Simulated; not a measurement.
Input:

Input:
```yaml
crystal:
  periodic: [false, false, false]
  atoms:
    - {symbol: Si, position_ang: [-0.00516559, 0.00120856, 0.00336678]}
    - {symbol: O, position_ang: [1.38196873, -0.56400275, -0.38810617]}
    - {symbol: F, position_ang: [-0.70509950, -0.24960992, 1.34259802]}
    - {symbol: F, position_ang: [-0.73754981, 0.87443325, -1.01424822]}
    - {symbol: H, position_ang: [2.00041216, -1.12830789, 0.10256634]}
basis:
  gaussian:
    orbitals: def2-TZVPD
hamiltonian:
  xc: {name: B97M-V}
total_charge: 1
output: {forces: true}
```

Problem. What final total energy does it print?

Solution. -564.80456 Eh (B97M-V/def2-TZVPD). The basis has 172 functions.

It need not be the lowest isomer of its formula.
